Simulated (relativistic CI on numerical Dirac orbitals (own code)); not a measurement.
## Forbidden lines of Hs LI

Computed by Dirac-Coulomb-Breit CI, orbitals from a KLI potential per configuration, model QED (radiative potential, 1s self-energy scaled to tabulated hydrogen-like ionisation energies), unscaled Slater integrals (own radial code, finite nucleus).

Configurations in the expansion (outside the closed core [Ar] 3d10): 4s²4p⁶4d¹⁰4f¹², 4s²4p⁶4d⁹4f¹³, 4s²4p⁶4d¹⁰4f¹¹5s, 4s²4p⁶4d⁸4f¹⁴, 4s²4p⁶4d¹⁰4f¹⁰5s², 4s²4p⁵4d¹⁰4f¹³, 4s²4p⁶4d¹⁰4f¹¹5p, 4s²4p⁶4d¹⁰4f¹⁰5s5p, 4s²4p⁶4d⁹4f¹²5s, 4s²4p⁴4d¹⁰4f¹⁴, 4s4p⁶4d¹⁰4f¹³, 4s²4p⁶4d⁸4f¹³5s, 4s²4p⁶4d¹⁰4f¹¹5f, 4s²4p⁵4d¹⁰4f¹¹5s², 4p⁶4d¹⁰4f¹⁴, 4s4p⁶4d⁹4f¹⁴. Levels of other configurations are missing.

| λ vac (Å) | Lower | Upper | Type | A (s⁻¹) | gf | Branching (%) |
| --- | --- | --- | --- | --- | --- | --- |
| 296.20 | 4s²4p⁶4d¹⁰4f¹² ³H6 [1] | 4s²4p⁶4d¹⁰4f¹² ¹I6 [9] | M1 | 8.13e+04 | 1.39e-05 | 98.3 |
| 321.08 | 4s²4p⁶4d¹⁰4f¹¹5s ⁵I°8 [14] | 4s²4p⁶4d¹⁰4f¹¹5s ³K°8 [32] | M1 | 1.94e+05 | 5.09e-05 | n/a |
| 322.73 | 4s²4p⁶4d¹⁰4f¹¹5s ³K°8 [32] | 4s²4p⁶4d¹⁰4f¹¹5s ¹L°8 [76] | M1 | 1.75e+05 | 4.64e-05 | n/a |
| 334.71 | 4s²4p⁶4d¹⁰4f¹¹5s ³I°7 [15] | 4s²4p⁶4d¹⁰4f¹¹5s ³K°7 [36] | M1 | 1.80e+05 | 4.54e-05 | 2.1 |
| 346.74 | 4s²4p⁶4d¹⁰4f¹² ³F3 [7] | 4s²4p⁶4d¹⁰4f¹² ¹D2 [12] | M1 | 3.63e+05 | 3.28e-05 | 68.1 |
| 372.23 | 4s²4p⁶4d¹⁰4f¹¹5s ⁵I°7 [26] | 4s²4p⁶4d¹⁰4f¹¹5s ⁵I°6 [61] | M1 | 6.50e+05 | 1.76e-04 | 2.1 |
| 378.09 | 4s²4p⁶4d¹⁰4f¹¹5s ³H°6 [18] | 4s²4p⁶4d¹⁰4f¹¹5s ⁵G°5 [38] | M1 | 2.57e+05 | 6.06e-05 | 5.9 |
| 383.02 | 4s²4p⁶4d¹⁰4f¹² ³H5 [5] | 4s²4p⁶4d¹⁰4f¹² ³H4 [11] | M1 | 4.04e+05 | 7.99e-05 | 79.5 |
| 383.49 | 4s²4p⁶4d¹⁰4f¹¹5s ³G°5 [19] | 4s²4p⁶4d¹⁰4f¹¹5s ³G°4 [40] | M1 | 2.36e+05 | 4.67e-05 | 2.3 |
| 385.59 | 4s²4p⁶4d¹⁰4f¹¹5s ³G°5 [16] | 4s²4p⁶4d¹⁰4f¹¹5s ⁵F°4 [31] | M1 | 2.85e+05 | 5.72e-05 | 3.2 |
| 386.83 | 4s²4p⁶4d¹⁰4f¹¹5s ⁵I°6 [27] | 4s²4p⁶4d¹⁰4f¹¹5s ⁵I°5 [60] | M1 | 6.20e+05 | 1.53e-04 | 8.4 |
| 394.29 | 4s²4p⁶4d¹⁰4f¹² ³F4 [2] | 4s²4p⁶4d¹⁰4f¹² ³F3 [7] | M1 | 2.53e+05 | 4.12e-05 | 88.6 |
| 403.37 | 4s²4p⁶4d¹⁰4f¹² ³F4 [2] | 4s²4p⁶4d¹⁰4f¹² ¹G4 [6] | M1 | 1.52e+05 | 3.34e-05 | 99.9 |
| 405.89 | 4s²4p⁶4d¹⁰4f¹² ¹D2 [3] | 4s²4p⁶4d¹⁰4f¹² ³P2 [8] | M1 | 2.05e+05 | 2.53e-05 | 98.8 |
| 408.29 | 4s²4p⁶4d¹⁰4f¹¹5s ⁵I°8 [14] | 4s²4p⁶4d¹⁰4f¹¹5s ⁵I°7 [26] | M1 | 4.16e+05 | 1.56e-04 | 21.3 |
| 411.43 | 4s²4p⁶4d¹⁰4f¹² ³H6 [1] | 4s²4p⁶4d¹⁰4f¹² ³H5 [5] | M1 | 3.50e+05 | 9.78e-05 | 96.8 |
| 415.70 | 4s²4p⁶4d¹⁰4f¹² ¹G4 [6] | 4s²4p⁶4d¹⁰4f¹² ³H4 [11] | M1 | 9.45e+04 | 2.20e-05 | 18.6 |
| 416.29 | 4s²4p⁶4d¹⁰4f¹¹5s ³G°5 [16] | 4s²4p⁶4d¹⁰4f¹¹5s ⁵F°5 [28] | M1 | 1.93e+05 | 5.53e-05 | 4.4 |
| 431.69 | 4s²4p⁶4d¹⁰4f¹¹5s ³I°7 [15] | 4s²4p⁶4d¹⁰4f¹¹5s ⁵I°6 [27] | M1 | 3.97e+05 | 1.44e-04 | 43.0 |
| 435.77 | 4s²4p⁶4d¹⁰4f¹¹5s ³F°4 [17] | 4s²4p⁶4d¹⁰4f¹¹5s ³H°4 [29] | M1 | 1.74e+05 | 4.46e-05 | 3.8 |

Terms are leading LS components. Brackets give the number of a level in order of energy, since labels repeat. The list gives strong lines, with weight on those to low levels, among the lowest 200 of 2843 levels, so that lines to higher ones, which can be the strongest, are missing. Levels whose partners in the same complex of configurations lie outside the list can be far off, and so can their lines. Rates are taken at the computed energies, electric ones in the length gauge.

At this charge energies of transitions that change n are usually good to better than 1 %, and those within a shell (Δn = 0) to a few per cent.

(1) From the table, what is the radiative lifetime of 4s²4p⁶4d¹⁰4f¹² ³H4?

Results:

(1) The listed rates from this level add up to about 4.98e+05 s⁻¹, 98 % of its decay; with all channels τ = 1.97e-06 s.

LS names give the leading component of a level, which can be under half, so a name can repeat, a term be missing and a line seem to break the LS rules.

The run behind this needed 2.2 s (wall time) on one thread (processor not recorded).
